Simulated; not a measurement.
Reaction (formal exchange of groups at a B–O bond): `BOB` + `N=C(O)[SiH3]` → `B[SiH2]C(=N)O` + `BO`

Gas-phase electronic energies from the program, PBE0-D4/def2-TZVP geometries. CBS: MP2 limit from def2 TZ/QZ plus the TZ coupled-cluster correction, frozen cores. This one scheme is used for every species. Functionals use def2-TZVPP. B3LYP here is the variant with VWN-RPA as its local correlation; programs differ in this. Each species was taken in one conformer, which may not be the lowest.

```
             level  ΔE (kcal/mol)  difference from CCSD(T)/CBS
            PBE-D4           31.2                         -3.6
         r2SCAN-D4           33.8                         -1.0
           PBE0-D4           32.7                         -2.1
          B3LYP-D4           35.1                          0.3
           ωB97X-V           34.5                         -0.3
           ωB97M-V           35.5                          0.7
            B2PLYP           36.0                          1.2
               PBE           31.5                         -3.3
            r2SCAN           34.0                         -0.8
              PBE0           33.0                         -1.8
             B3LYP           35.5                          0.7
     HF/def2-TZVPP           39.3                          4.5
    MP2/def2-TZVPP           36.2                          1.4
SCS-MP2/def2-TZVPP           36.5                          1.7
   CCSD/def2-TZVPP           34.9                          0.1
CCSD(T)/def2-TZVPP           34.5                         -0.3
     HF/def2-QZVPP           39.7                          4.9
    MP2/def2-QZVPP           36.5                          1.7
SCS-MP2/def2-QZVPP           36.8                          2.0
      HF/CBS(def2)           39.7                          4.9
     MP2/CBS(def2)           36.5                          1.7
    CCSD/CBS(def2)           35.2                          0.4
       CCSD(T)/CBS           34.8                            0
```

Largest T1 diagnostic among the species: 0.014.

In def2-TZVPP, CCSD(T) changes the Hartree–Fock value by −4.7 kcal/mol (the triples alone add −0.4 kcal/mol) and MP2 changes it by −3.1 kcal/mol. From PBE to PBE0 (25 % exact exchange), in def2-TZVPP and without D4, ΔE moves by +1.5 kcal/mol.

CCSD(T)/CBS has its own doubt, a few kJ/mol and more with outer-core shells, so smaller differences from it don't rank the levels.

Wall times of runs on species here (5 to 11 atoms): PBE-D4/def2-TZVPP single point (4 runs), 0.75 to 2.5 s each; PBE0-D4/def2-TZVPP single point (4 runs), 0.65 to 5.5 s each; wB97X-V/def2-TZVPP single point (4 runs), 2.1 to 7.5 s each; PBE0-D4/def2-TZVP relaxation (4 runs), 3.9 to 51 s each; MP2/def2-QZVPP single point (2 runs), 14 to 21 s each; CCSD(T)/def2-QZVPP single point (2 runs), 37 to 71 s each. They ran on 2 to 4 threads of various Arm Neoverse and Intel Xeon processors (where recorded). Some hosts were shared, so the times are rough. The program was a development build.
